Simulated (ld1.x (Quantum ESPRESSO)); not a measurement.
## PBEsol ultrasoft dataset for magnesium, scalar-relativistic all-electron reference.

ld1.x (Quantum ESPRESSO) 7.5 was run on this input:

```
&input
   title='Mg', zed=12., rel=1, dft='PBESOL', iswitch=3,
   config='[Ne] 3s2 3p0 3d-2',
   nld=3, rlderiv=3.30, eminld=-5.0, emaxld=5.0, deld=0.02
 /
 &inputp
   pseudotype=3, tm=.true., lloc=-1, rcloc=1.20,
   nlcc=.true., new_core_ps=.true., rcore=1.05,
   which_augfun='PSQ', rmatch_augfun_nc=.true.,
   file_pseudopw='Mg.UPF', file_wfcaegen='ae.wfc', file_wfcncgen='nc.wfc', file_beta='beta', file_chi='chi', file_wfcusgen='us.wfc'
 /
6
3S  1  0   2.00   0.00  2.10  2.65  0.0
3S  1  0   0.00   0.20  2.10  2.65  0.0
2P  2  1   6.00   0.00  1.05  1.40  0.0
3P  3  1   0.00   0.00  1.05  1.40  0.0
3D  3  2  -2.00   0.05  2.75  3.05  0.0
3D  3  2  -2.00   2.10  2.75  3.05  0.0
 &test
   configts(1)='2p6 3s2 3p0'
 /
```

Command:

```bash
ld1.x < Mg.in > Mg.out
```

Resulting log (shortened: banner, matrices, multipoles, cross overlaps and the repeated all-electron block are left out):

```
Program LD1 v.7.5
     --------------------------- All-electron run ----------------------------

     Mg
     scalar relativistic calculation

     atomic number is 12.00
     dft =PBESOL   lsd =0 sic =0 latt =0  beta=0.20 tr2=1.0E-14
     Exchange-correlation= PBESOL
                           (   1   4  10   8   0   0   0)
     mesh =1129 r(mesh) = 100.99726 a.u. xmin = -7.00 dx = 0.01250
     1 Ry =  13.60569312 eV, c = 137.03599908

     n l     nl                  e(Ry)          e(Ha)          e(eV)
     1 0     1S 1( 2.00)       -92.3614       -46.1807     -1256.6411
     2 0     2S 1( 2.00)        -5.8500        -2.9250       -79.5934
     2 1     2P 1( 6.00)        -3.4214        -1.7107       -46.5510
     3 0     3S 1( 2.00)        -0.3439        -0.1720        -4.6792
     3 1     3P 1( 0.00)        -0.0959        -0.0480        -1.3054

     final scf error:  9.5E-15 reached in  28 iterations

     Etot =    -399.681241 Ry,    -199.840621 Ha,   -5437.940313 eV

     Ekin =     400.031463 Ry,     200.015731 Ha,    5442.705318 eV
     Encl =    -959.622327 Ry,    -479.811163 Ha,  -13056.326892 eV
     Eh   =     191.669192 Ry,      95.834596 Ha,    2607.792209 eV
     Exc  =     -31.759569 Ry,     -15.879784 Ha,    -432.110949 eV

     normalization and overlap integrals

     s(1S/1S) =  1.000000  <r> =   0.1308  <r2> =    0.0231  r(max) =   0.0854
     s(2S/2S) =  1.000000  <r> =   0.6984  <r2> =    0.5875  r(max) =   0.5502
     s(2P/2P) =  1.000000  <r> =   0.6898  <r2> =    0.6120  r(max) =   0.4796
     s(3S/3S) =  1.000000  <r> =   3.1533  <r2> =   11.6604  r(max) =   2.5602
     s(3P/3P) =  1.000000  <r> =   4.5592  <r2> =   25.1389  r(max) =   3.4994

     ------------------------ End of All-electron run ------------------------

     --------------------- Generating US pseudopotential ---------------------

      Generating local potential from pseudized AE potential:
      Matching radius rcloc =   1.2000

      Local pseudo, rcloc= 1.209 Estimated cut-off energy=    16.57 Ry

      Computing core charge for nlcc:

       r > 1.05 : true rho core
      Core charge pseudized with two Bessel functions
      Integrated core pseudo-charge :   1.93
      Wfc-us  3S rcutus= 2.625  Estimated cut-off energy=     6.49 Ry
      Wfc-us  3S rcutus= 2.625  Estimated cut-off energy=     7.58 Ry
      Wfc-us  2P rcutus= 1.405  Estimated cut-off energy=    42.35 Ry
      Wfc-us  3P rcutus= 1.405  Estimated cut-off energy=    82.14 Ry
      Wfc-us  3D rcutus= 3.050  Estimated cut-off energy=    11.16 Ry
      Wfc-us  3D rcutus= 3.050  Estimated cut-off energy=    19.10 Ry

     Q pseudized with Bessel functions
     Expected ecutrho=     302.1044 due to l1=  1   l2=  1

     ------------------- End of pseudopotential generation -------------------

     Computing logarithmic derivative in   3.30806
     Computing logarithmic derivative in   3.30806
     Computing the partial wave expansion
     R is outside the sphere for l=    0 j= 0.00
     R is outside the sphere for l=    0 j= 0.00
     R is outside the sphere for l=    1 j= 0.00
     R is outside the sphere for l=    1 j= 0.00
     R is outside the sphere for l=    2 j= 0.00
     R is outside the sphere for l=    2 j= 0.00

     ---------------------- Testing the pseudopotential ----------------------

     Mg
     scalar relativistic calculation

     atomic number is 12.00   valence charge is  8.00
     dft =PBESOL   lsd =0 sic =0 latt =0  beta=0.20 tr2=1.0E-14
     mesh =1129 r(mesh) = 100.99726 xmin = -7.00 dx = 0.01250

     n l     nl             e AE (Ry)        e PS (Ry)    De AE-PS (Ry)
     2 1     2P   1( 6.00)       -3.42144       -3.42144       -0.00000
     1 0     3S   1( 2.00)       -0.34392       -0.34392        0.00000
     3 1     3P   1( 0.00)       -0.09594       -0.09594       -0.00000

     eps = 5.0E-15  iter =  3

     Etot =    -399.681241 Ry,    -199.840621 Ha,   -5437.940313 eV
     Etotps =   -78.959399 Ry,     -39.479699 Ha,   -1074.297349 eV

     Ekin =      16.087655 Ry,       8.043828 Ha,     218.883697 eV
     Encl =    -150.666416 Ry,     -75.333208 Ha,   -2049.921026 eV
     Ehrt =      57.838737 Ry,      28.919369 Ha,     786.936112 eV
     Ecxc =     -16.249047 Ry,      -8.124523 Ha,    -221.079546 eV
     (Ecc =      -2.439109 Ry,      -1.219554 Ha,     -33.185763 eV)
     Epseu=      14.029672 Ry,       7.014836 Ha,     190.883414 eV

     ---------------------- End of pseudopotential test ----------------------
```

Generation and configuration tests took about 1.1 s on one core of a shared server CPU.

Transferability test of the new file with ld1.x, input:

```
&input
   title='Mg', zed=12., rel=1, dft='PBESOL', iswitch=2,
   config='[Ne] 3s2 3p0 3d-2'
 /
 &test
   file_pseudo='Mg.UPF', nconf=8,
   configts(1)='2p6 3s2 3p0',
   configts(2)='2p6 3s1 3p0',
   configts(3)='2p6 3s0 3p0',
   configts(4)='2p6 3s1.5 3p0',
   configts(5)='2p6 3s1 3p1',
   configts(6)='2p6 3s0 3p2',
   configts(7)='2p6 3s0 3p1',
   configts(8)='2p5 3s2 3p0'
 /
```

```bash
ld1.x < Mg.test.in > Mg.test.out
```

Pseudopotential blocks of its output, shortened (energy terms left out; the distinct warnings before each block abridged to one line each):

```
     ---------------------- Testing the pseudopotential ----------------------

     n l     nl             e AE (Ry)        e PS (Ry)    De AE-PS (Ry)
     2 1     2P   1( 6.00)       -3.42144       -3.42144       -0.00000
     1 0     3S   1( 2.00)       -0.34392       -0.34392        0.00000
     3 1     3P   1( 0.00)       -0.09594       -0.09594       -0.00000

     eps = 5.1E-15  iter =  3

     Etot =    -399.681241 Ry,    -199.840621 Ha,   -5437.940313 eV
     Etotps =   -78.959399 Ry,     -39.479699 Ha,   -1074.297349 eV

     ---------------------- End of pseudopotential test ----------------------

          Warning: n=2, l=1 expected 0 nodes, found 1
     ---------------------- Testing the pseudopotential ----------------------

     n l     nl             e AE (Ry)        e PS (Ry)    De AE-PS (Ry)
     2 1     2P   1( 6.00)       -4.08671       -4.08138       -0.00533  !
     1 0     3S   1( 1.00)       -0.83126       -0.83130        0.00004
     3 1     3P   1( 0.00)       -0.51525       -0.51542        0.00017

     eps = 4.1E-16  iter =  9

     Etot =    -399.099104 Ry,    -199.549552 Ha,   -5430.019939 eV
     Etotps =   -78.377231 Ry,     -39.188616 Ha,   -1066.376555 eV
     dEtot_ae =       0.582137 Ry
     dEtot_ps =       0.582168 Ry,   Delta E=      -0.000031 Ry

     ---------------------- End of pseudopotential test ----------------------

          ---------------------- Testing the pseudopotential ----------------------

     n l     nl             e AE (Ry)        e PS (Ry)    De AE-PS (Ry)
     2 1     2P   1( 6.00)       -4.89325       -4.87666       -0.01659  !
     1 0     3S   1( 0.00)       -1.32584       -1.32667        0.00083
     3 1     3P   1( 0.00)       -0.93494       -0.93729        0.00235

     eps = 7.3E-18  iter =  7

     Etot =    -398.010118 Ry,    -199.005059 Ha,   -5415.203532 eV
     Etotps =   -77.288127 Ry,     -38.644064 Ha,   -1051.558541 eV
     dEtot_ae =       1.671123 Ry
     dEtot_ps =       1.671272 Ry,   Delta E=      -0.000149 Ry

     ---------------------- End of pseudopotential test ----------------------

          ---------------------- Testing the pseudopotential ----------------------

     n l     nl             e AE (Ry)        e PS (Ry)    De AE-PS (Ry)
     2 1     2P   1( 6.00)       -3.73412       -3.73211       -0.00201
     1 0     3S   1( 1.50)       -0.57941       -0.57942        0.00002
     3 1     3P   1( 0.00)       -0.29523       -0.29527        0.00004

     eps = 8.4E-15  iter =  8

     Etot =    -399.451277 Ry,    -199.725638 Ha,   -5434.811491 eV
     Etotps =   -78.729424 Ry,     -39.364712 Ha,   -1071.168386 eV
     dEtot_ae =       0.229964 Ry
     dEtot_ps =       0.229975 Ry,   Delta E=      -0.000010 Ry

     ---------------------- End of pseudopotential test ----------------------
```

The test run then stopped with an error in chargeps: “negative rho”.
